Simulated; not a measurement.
Kinetic energies: the exact non-interacting value of the Kohn-Sham orbitals and orbital-free approximations, in hartree. Species: Si2+ [Ne] 3s2; Rn [Rn]; Zn+ [Ar] 3d10 4s1; Sb4+ [Kr] 4d10 5s1; S+ [Ne] 3s2 3p3. All-electron calculation, non-relativistic Kohn-Sham, PBE, spin-polarised, spherical densities, point nucleus. Program: a radial shooting solver on a logarithmic mesh with Libxc functionals. Every spin shell is full or empty, so the densities are truly spherical. Functionals are evaluated on that one density, not self-consistently.

| functional | Si2+ | Rn | Zn+ | Sb4+ | S+ |
|---|---|---|---|---|---|
| exact | 287.939 | 21865.8 | 1777.61 | 6309.72 | 397.089 |
| Thomas-Fermi | 266.17 | 20883 | 1664.7 | 5977.8 | 368.27 |
| TF + vW | 449.21 | 28436 | 2542.2 | 8585.1 | 609.79 |
| TF + vW/5 | 302.78 | 22394 | 1840.2 | 6499.2 | 416.57 |
| LC94 | 288.42 | 21874 | 1775.7 | 6314.3 | 397.85 |
| revAPBEK | 289.93 | 21908 | 1781.6 | 6328.8 | 399.79 |
| Perdew 92 | 286.55 | 21724 | 1762.4 | 6268.0 | 395.16 |
| Thakkar | 287.96 | 21694 | 1767.8 | 6273.6 | 397.01 |
| Pearson | 282.97 | 21691 | 1754.6 | 6252.3 | 391.01 |
| LKT | 381.35 | 25254 | 2192.8 | 7513.2 | 518.99 |
| PG1 | 363.95 | 24505 | 2106.4 | 7255.3 | 495.85 |
| DePristo-Kress | 288.02 | 21825 | 1774.2 | 6304.0 | 397.44 |
| Ernzerhof | 288.51 | 21766 | 1769.1 | 6285.0 | 397.60 |

Time and hardware: 5 timed runs behind this took 0.27 to 0.67 s of wall time each (median 0.43 s), on one thread (processor not recorded).
